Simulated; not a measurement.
Consider the redistribution: `[CH3][In]([Cl])[I]` + `[CH3][Al]([SH])[Cl]` → `[CH3][In]([SH])[Cl]` + `[CH3][Al]([Cl])[I]`.

Gas-phase electronic energies from the program, PBE0-D4/def2-TZVP geometries. CCSD(T)/CBS adds triple-zeta CCSD(T) − MP2 to the extrapolated MP2 energy (def2 sets, frozen cores). def2 core potentials past Kr. For I, In outer-core shells are correlated without core-valence functions, which leaves a few kJ/mol of doubt a bond. One conformer a species, not always the lowest.

```json
{"species": "`[CH3][In]([Cl])[I]`", "CCSD(T)/CBS(def2) energy (Eh)": "-987.00519"}
{"species": "`[CH3][Al]([SH])[Cl]`", "CCSD(T)/CBS(def2) energy (Eh)": "-1140.16049"}
{"species": "`[CH3][In]([SH])[Cl]`", "CCSD(T)/CBS(def2) energy (Eh)": "-1087.92013"}
{"species": "`[CH3][Al]([Cl])[I]`", "CCSD(T)/CBS(def2) energy (Eh)": "-1039.23892"}
```

(1) Work out ΔE.

Largest T1 diagnostic among the species: 0.012.

Results:

(1) ΔE = (-1087.92013) + (-1039.23892) − (-987.00519) − (-1140.16049) = 0.00663 Eh = +17.4 kJ/mol.

In def2-TZVPP, CCSD(T) changes the Hartree–Fock value by −7.7 kJ/mol (the triples alone add −0.9 kJ/mol) and MP2 changes it by −8.7 kJ/mol. Leaving LDA and LC-ωPBE aside and taking each functional with its dispersion term where it has one, the values, not all of them listed here, spread over 4.1 kJ/mol, from PBE-D4 to BHLYP-D4. At CCSD(T), def2-SVP lies +4.0 kJ/mol from the extrapolated value and def2-TZVPP −2.4 kJ/mol.

Wall times of runs on species here (7 to 8 atoms): PBE-D4/def2-TZVPP single point (4 runs), 2.3 to 3.1 s each; PBE0-D4/def2-TZVPP single point (4 runs), 2.9 to 3.7 s each; PBE0-D4/def2-TZVP relaxation (4 runs), 23 to 56 s each; PBE0-D4/def2-TZVP vibrational analysis (4 runs), 1.9 to 2.3 min each. They ran on 2 to 4 threads of Arm Neoverse V1 (where recorded). Some hosts were shared, and the program was a development build.
